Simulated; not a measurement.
Isoelectronic series with 17 electrons, all held in the configuration [Ne] 3s2 3p5, which need not be the ground one along the series. All-electron calculation, scalar-relativistic Kohn-Sham, r2SCAN, spin-polarised, spherical densities, finite nucleus; open shells are filled with parallel spins first (spin-orbit coupling, left out, can overturn this in heavy ions); meta-GGA in the generalised Kohn-Sham scheme; Fermi nuclear charge, rms radius of each element as measured or else 0.836 A^(1/3) + 0.57 fm. Program: a radial shooting solver on a logarithmic mesh with Libxc functionals. Total energies (hartree) and orbital eigenvalues (hartree):

\begin{tabular}{lrrr}
ion & E (hartree) & 3p down & 3p up \\ \hline
Cl & -461.59562 & -0.30457 & -0.34732 \\
Ti5+ & -846.76958 & -4.03776 & -4.12047 \\
Co10+ & -1355.14605 & -10.70893 & -10.82944 \\
Ge15+ & -1988.36321 & -20.23742 & -20.39529 \\
Rb20+ & -2748.74853 & -32.62524 & -32.82043 \\
Mo25+ & -3639.21097 & -47.89523 & -48.12783 \\
Ag30+ & -4663.27610 & -66.08131 & -66.35147 \\
Te35+ & -5825.13837 & -87.22600 & -87.53394 \\
La40+ & -7129.7754 & -111.3796 & -111.7256 \\
Sm45+ & -8583.0132 & -138.6001 & -138.9844 \\
Ho50+ & -10191.7857 & -168.9534 & -169.3764 \\
Hf55+ & -11964.2021 & -202.5133 & -202.9753 \\
Ir60+ & -13909.9972 & -239.3623 & -239.8639 \\
Pb65+ & -16040.5989 & -279.5920 & -280.1337 \\
Fr70+ & -18369.6054 & -323.3038 & -323.8861 \\
U75+ & -20913.8735 & -370.6092 & -371.2328 \\
Bk80+ & -23695.1319 & -421.6302 & -422.2958 \\
No85+ & -26737.4019 & -476.5026 & -477.2110 \\
Bh90+ & -30073.4899 & -535.3737 & -536.1259 \\
Cn95+ & -33743.5916 & -598.4061 & -599.2030 \\
Ts100+ & -37802.3056 & -665.7766 & -666.6193 \\
\end{tabular}

Timing: 21 timed runs behind this took 0.12 to 0.18 s of wall time each (median 0.14 s), on one thread (processor not recorded).
